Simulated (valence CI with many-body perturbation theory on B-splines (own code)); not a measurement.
## Rf71+: E2, M1 decay

Level of theory: relativistic CI+MBPT: five valence electrons over a frozen Dirac-Fock core [Ar] 3d10, radial functions for each j: 11 s, 11 p, 10 d, 8 f, 5 g, 2 h, with the one-electron correlation potential Σ1, the two-electron term Σ2, the three-electron term Σ3, Breit, model QED; selected CI, second order for the rest, scaled by the run's own slope (own B-spline code, finite nucleus).

The last digits are not significant, and no measured levels were compared; by estimate large intervals hold to a few tenths of a per cent, small ones and those within an open d or f shell to about a per cent. Among the levels kept, up to 2200 cm⁻¹ of a level comes from second order outside the variational space, and about a tenth of that is noise between levels of different J, which matters for small intervals.

Lines 1 to 30 of 30 in falling wavelength, among levels below 14181 × 10³ cm⁻¹, chosen from the decays that carry over 1 % of a level's rate. Wavelengths and rates use the calculated energies. Electric multipoles are in the length gauge, E1 and E2 with the static RPA response of the core. S is in atomic units (e²a₀⁴ for E2 and M2, e²a₀⁶ for E3), for M1 in squared Bohr magnetons. Weak lines are less certain than strong ones. Lines between different terms over intervals too small for the method are left out, as are lines whose strength nearly cancels. The highest levels of a list are the least certain.

Levels are named by their leading jj configuration (3d3/2^4 stands for four electrons in 3d with j = 3/2), which in mixed levels can hold well under half, so a name can repeat and another be missing. Letters in brackets count levels of one name in rising energy.

```
λ vac (Å)                               Upper                               Lower  Type   A (s⁻¹)  S (a.u.)
    105.0      (4s^2 4p1/2 4p3/2 4d5/2) J=9/2      (4s^2 4p1/2 4p3/2 4d3/2) J=7/2    M1  9.45e+06  4.06e+00
    21.18          (4s^2 4p3/2^2 4d5/2) J=9/2  (4s^2 4p1/2 4p3/2 4d5/2) J=7/2 [b]    M1  5.44e+08  1.92e+00
    21.04  (4s^2 4p1/2 4p3/2 4d5/2) J=7/2 [a]          (4s^2 4p1/2^2 4d5/2) J=5/2    M1  1.09e+09  3.02e+00
    20.71      (4s^2 4p1/2 4p3/2 4d5/2) J=9/2          (4s^2 4p1/2^2 4d5/2) J=5/2    E2  1.94e+08  6.61e-03
    20.60  (4s^2 4p1/2 4p3/2 4d3/2) J=5/2 [a]          (4s^2 4p1/2^2 4d3/2) J=3/2    M1  5.91e+08  1.15e+00
    20.57      (4s^2 4p3/2^2 4d5/2) J=5/2 [a]  (4s^2 4p1/2 4p3/2 4d5/2) J=3/2 [b]    M1  6.85e+08  1.33e+00
    20.54  (4s^2 4p1/2 4p3/2 4d3/2) J=1/2 [a]          (4s^2 4p1/2^2 4d3/2) J=3/2    M1  1.20e+09  7.68e-01
    20.52          (4s^2 4p1/2 4p3/2^2) J=3/2          (4s^2 4p1/2^2 4p3/2) J=3/2    M1  1.88e+09  2.42e+00
    20.52          (4s^2 4p1/2 4p3/2^2) J=3/2          (4s^2 4p1/2^2 4p3/2) J=3/2    E2  1.07e+08  1.39e-03
    20.49                (4s^2 4p3/2^3) J=3/2          (4s^2 4p1/2 4p3/2^2) J=1/2    M1  4.65e+08  5.93e-01
    20.38          (4s^2 4p3/2^2 4d5/2) J=9/2      (4s^2 4p1/2 4p3/2 4d5/2) J=9/2    M1  7.83e+08  2.46e+00
    20.38          (4s^2 4p3/2^2 4d5/2) J=9/2      (4s^2 4p1/2 4p3/2 4d5/2) J=9/2    E2  2.02e+08  6.34e-03
    20.30      (4s^2 4p1/2 4p3/2 4d3/2) J=7/2          (4s^2 4p1/2^2 4d3/2) J=3/2    E2  2.25e+08  5.52e-03
    20.26          (4s^2 4p1/2 4p3/2^2) J=5/2          (4s^2 4p1/2^2 4p3/2) J=3/2    E2  3.67e+08  6.72e-03
    20.26          (4s^2 4p1/2 4p3/2^2) J=5/2          (4s^2 4p1/2^2 4p3/2) J=3/2    M1  3.15e+08  5.83e-01
    20.11                (4s^2 4p3/2^3) J=3/2          (4s^2 4p1/2 4p3/2^2) J=5/2    E2  5.83e+08  6.84e-03
    20.11                (4s^2 4p3/2^3) J=3/2          (4s^2 4p1/2 4p3/2^2) J=5/2    M1  4.92e+08  5.93e-01
    20.07          (4s^2 4p3/2^2 4d5/2) J=9/2  (4s^2 4p1/2 4p3/2 4d5/2) J=7/2 [a]    M1  5.96e+08  1.79e+00
    20.07          (4s^2 4p3/2^2 4d5/2) J=9/2  (4s^2 4p1/2 4p3/2 4d5/2) J=7/2 [a]    E2  1.70e+08  4.94e-03
    19.88          (4s^2 4p1/2 4p3/2^2) J=1/2          (4s^2 4p1/2^2 4p3/2) J=3/2    M1  1.00e+09  5.84e-01
    19.88          (4s^2 4p1/2 4p3/2^2) J=1/2          (4s^2 4p1/2^2 4p3/2) J=3/2    E2  2.98e+08  1.65e-03
    19.85                (4s^2 4p3/2^3) J=3/2          (4s^2 4p1/2 4p3/2^2) J=3/2    M1  1.98e+09  2.29e+00
    19.39      (4s^2 4p3/2^2 4d5/2) J=5/2 [a]  (4s^2 4p1/2 4p3/2 4d5/2) J=7/2 [a]    M1  1.05e+09  1.71e+00
    11.74  (4s 4p1/2^2 4p3/2 4d3/2) J=5/2 [a]          (4s^2 4p1/2^2 4p3/2) J=3/2    E2  1.75e+09  2.09e-03
    11.74      (4s 4p1/2^2 4d3/2 4f5/2) J=9/2          (4s^2 4p1/2^2 4f5/2) J=5/2    E2  3.03e+09  6.04e-03
    11.65      (4s 4p1/2^2 4p3/2 4d3/2) J=7/2          (4s^2 4p1/2^2 4p3/2) J=3/2    E2  3.23e+09  4.94e-03
    11.62          (4s 4p1/2^2 4d3/2^2) J=5/2          (4s^2 4p1/2^2 4d3/2) J=3/2    E2  6.17e+09  6.99e-03
    11.49          (4s 4p1/2^2 4d3/2^2) J=1/2          (4s^2 4p1/2^2 4d3/2) J=3/2    E2  4.51e+09  1.61e-03
    10.09                (4s^2 4p3/2^3) J=3/2          (4s^2 4p1/2^2 4p3/2) J=3/2    E2  2.38e+08  8.89e-05
    9.476      (4s^2 4p1/2 4p3/2 4f5/2) J=1/2          (4s^2 4p1/2^2 4p3/2) J=3/2    E2  1.21e+10  1.65e-03
```

Timing: the run behind this took 5.4 min on one thread of Arm Neoverse V1. The host was shared with other jobs.
